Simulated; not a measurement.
Ru3+, configuration [Kr] 4d5 (the NIST ground configuration).

All-electron calculation, Dirac Kohn-Sham, XLYP, spin-unpolarised, spherical densities, finite nucleus; open shells fill j = l - 1/2 first; Fermi nuclear charge, rms radius 4.4809 fm. Program: a radial shooting solver on a logarithmic mesh with Libxc functionals.

Energy parts (eV):
part                       energy
total                 -123279.901
kinetic                128295.312
electron-nucleus      -296773.212
Hartree                 48833.845
exchange-correlation    -3635.847

Orbitals (lengths in bohr, moments of r in powers of bohr; <r^-3> diverges for s and p1/2):
orbital  occ.  eigenvalue (eV)  <r^-3>   <1/r>  small-component weight
1s1/2       2        -21966.91       -   45.88                2.58e-02
2s1/2       2        -3188.140       -   10.50                5.35e-03
2p1/2       2        -2948.881       -   10.47                5.36e-03
2p3/2       4        -2817.864    2803   9.922                5.16e-03
3s1/2       2        -590.2859       -   3.625                1.46e-03
3p1/2       2        -497.4805       -   3.527                1.40e-03
3p3/2       4        -475.2473   482.6   3.394                1.35e-03
3d3/2       4        -310.9121   72.11   3.217                1.24e-03
3d5/2       6        -306.5790   68.41   3.182                1.22e-03
4s1/2       2        -110.8116       -   1.363                3.54e-04
4p1/2       2         -82.8687       -   1.247                3.05e-04
4p3/2       4         -79.3556   76.39   1.208                2.92e-04
4d3/2       4         -37.4268   7.059  0.9203                1.81e-04
4d5/2       1         -37.0132   6.657  0.9111                1.78e-04

The highest occupied level is 4d5/2 at -37.013 eV. The density falls to 0.001 e/bohr^3 at r = 3.24 bohr.

Run time: the run behind this took 0.16 s of wall time on one thread (processor not recorded).
